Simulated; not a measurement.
Charge is removed step by step from the 3d down level of Cm, starting from [Ar] 3d(up 5, down 5) 4s2 4p6 4d10 4f14 5s2 5p6 5d10 5f7 6s2 6p6 6d1 7s2. All-electron calculation, scalar-relativistic Kohn-Sham, PBE, spin-polarised, spherical densities, finite nucleus; open shells are filled with parallel spins first (spin-orbit coupling, left out, can overturn this in heavy ions); Fermi nuclear charge, rms radius 5.8153 fm. Program: a radial shooting solver on a logarithmic mesh with Libxc functionals.

removed (e)  E - E(0) (eV)  eigenvalue (eV)  E minus straight line (eV)
0                    0.000          -4049.2                       0.000
0.1                 404.40          -4058.8                      -4.381
0.2                 809.76          -4068.5                      -7.799
0.3                 1216.1          -4078.2                     -10.250
0.4                 1623.4          -4087.9                     -11.730
0.5                 2031.7          -4097.7                     -12.234
0.6                 2440.9          -4107.6                     -11.759
0.7                 2851.2          -4117.4                     -10.302
0.8                 3262.4          -4127.3                      -7.858
0.9                 3674.6          -4137.2                      -4.425
1                   4087.8          -4147.2                       0.000

Removing the whole electron costs 4087.8 eV by Delta-SCF, against 4049.2 eV from minus the eigenvalue at the starting occupation. Slater's transition state (half an electron removed) gives 4097.7 eV. Integrating minus the eigenvalue over the occupation (Janak's theorem) gives 4097.9 eV. In this scalar-relativistic scheme the density is built from large components alone, so the theorem holds only approximately. The mean slope of the eigenvalue, de/dn, is 98.0 eV per electron.

Run times: 11 timed runs behind this needed 0.37 to 0.38 s of wall time each (median 0.38 s), on one thread (processor not recorded).
